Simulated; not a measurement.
Reaction 2 R1 + R2 → P1 + P2 + P3, each structure at its B3LYP-D3(BJ)/def2-TZVP stationary point, reached from a drawn start (curvature not checked).
P1: CH4 (SMILES C), charge 0, multiplicity 1.
R1: H2 (SMILES [H][H]), charge 0, multiplicity 1.
P2: HCl (SMILES Cl), charge 0, multiplicity 1.
P3, SiH4 (SMILES [SiH4]) (charge 0, multiplicity 1):
```xyz
5

Si     0.0000     0.0000     0.0000
H      0.8547     0.8547     0.8547
H     -0.8547    -0.8547     0.8547
H     -0.8547     0.8547    -0.8547
H      0.8547    -0.8547    -0.8547
```
R2: CH5ClSi (SMILES C[SiH2]Cl), charge 0, multiplicity 1.

P less R. No zero-point or thermal terms.

Cores are frozen in the correlated methods.

Programs: an electronic-structure code (Gaussian orbitals). Each number belongs to the level named beside it.

Total energies in hartree:

```
structure  PBE/def2-TZVPP  B3LYP/def2-TZVPP  CCSD(T)/cc-pV(Q+d)Z
---------  --------------  ----------------  -------------------
P1             -40.464286        -40.539117           -40.450883
R1              -1.166122         -1.180004            -1.173794
P2            -460.627412       -460.836272          -460.363836
P3            -291.721620       -291.917183          -291.452235
R2            -790.499131       -790.946569          -789.939267
```

### Question
Work out the reaction energy at each level in kJ/mol (1 hartree = 2625.49964 kJ/mol), and say how far PBE/def2-TZVPP lies from CCSD(T)/cc-pV(Q+d)Z.

### Answer
- PBE/def2-TZVPP: (-40.464286) + (-460.627412) + (-291.721620) − (-790.499131) − 2 × (-1.166122) = 0.018057 hartree = 47.4 kJ/mol
- B3LYP/def2-TZVPP: (-40.539117) + (-460.836272) + (-291.917183) − (-790.946569) − 2 × (-1.180004) = 0.014005 hartree = 36.8 kJ/mol
- CCSD(T)/cc-pV(Q+d)Z: (-40.450883) + (-460.363836) + (-291.452235) − (-789.939267) − 2 × (-1.173794) = 0.019901 hartree = 52.3 kJ/mol
PBE/def2-TZVPP less CCSD(T)/cc-pV(Q+d)Z: -4.9 kJ/mol. CCSD(T)/cc-pV(Q+d)Z is the level counted from, the highest shown, and no exact or measured value.

The program is a first-principles code.
